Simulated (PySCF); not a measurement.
Isomers of C6H8F2O2, one GFN2-xTB conformer each. Single-point energies are computed at PBE0/pcSseg-1 (PySCF, gas phase, no added dispersion term), electronic only.

Question: Rank them by PBE0/pcSseg-1 energy, lowest first (kJ/mol).
A. `[CH3:1][CH2:2]/[C:3]([F:4])=[C:5](/[O:6][CH3:7])[C:8](=[O:9])[F:10]` with C1–C2–C3–F4 92°, C3–C5–O6–C7 2°, C3–C5–C8–O9 5°
B. `[CH3:1][O:2][C@@:3]1([F:4])[CH2:5][O:6][CH:7]=[C:8]1[CH2:9][F:10]` with C1–O2–C3–F4 -57°, C7–C8–C9–F10 5°
C. `[CH3:1][C@:2]1([CH:3]([F:4])[F:5])[CH2:6][O:7][CH2:8][C:9]1=[O:10]` with C1–C2–C3–F4 -61°, C1–C2–C6–O7 -87°, C2–C6–O7–C8 -37°, C6–O7–C8–C9 29°, O7–C8–C9–O10 171°
D. `[CH3:1][CH2:2][O:3][C@@:4]1([F:5])[CH2:6][O:7][CH:8]=[C:9]1[F:10]` with C1–C2–O3–C4 -169°, C2–O3–C4–F5 64°
E. `[F:1][CH:2]([F:3])[O:4][C@H:5]1[CH:6]=[CH:7][O:8][CH2:9][CH2:10]1` with F1–C2–O4–C5 161°, C2–O4–C5–C6 72°, O4–C5–C6–C7 100°, C6–C7–O8–C9 -10°, C7–O8–C9–C10 42°, O8–C9–C10–C5 -61°

Answer: C (0.0), E (35.0), A (59.0), B (100.0), D (113.0).

As drawn, the lowest has a C=O bond, two fluorines on one carbon and a quaternary carbon, which the highest lacks; the highest has a C=C bond outside aromatic rings, which the lowest lacks. GFN2-xTB itself gives, in the same order: 0.0, 12.5, 73.7, 33.3, 49.8. Both levels put the same isomer lowest; measured from each level's own lowest isomer, the values differ by up to 66.7 kJ/mol (CO[C@@]1(F)COC=C1CF: 33.3 against 100.0).

Question: Which frontier levels, dipoles and rotational constants go with these structures?

Answer: 
```csv
SMILES,"HOMO (eV, PBE0/pcSseg-1)",LUMO (eV),dipole (D),"A, B, C (MHz)"
C[C@]1(C(F)F)COCC1=O,-7.55,-1.17,1.46,"1902, 1130, 1044"
FC(F)O[C@H]1C=COCC1,-6.93,0.31,3.00,"2772, 821.6, 722.9"
CC/C(F)=C(/OC)C(=O)F,-7.04,-1.57,3.17,"1466, 1281, 729.5"
CO[C@@]1(F)COC=C1CF,-6.77,0.24,2.81,"1875, 1062, 812.8"
CCO[C@@]1(F)COC=C1F,-6.77,0.26,1.13,"2119, 980.1, 847.2"
```

Timing: 5 timed runs behind this (PBE0/pcSseg-1 NMR shielding; inputs of 18 atoms) took 42 to 72 s of wall time each (median 47 s), on one thread of various Arm Neoverse processors (where recorded). Some hosts were shared with other jobs.
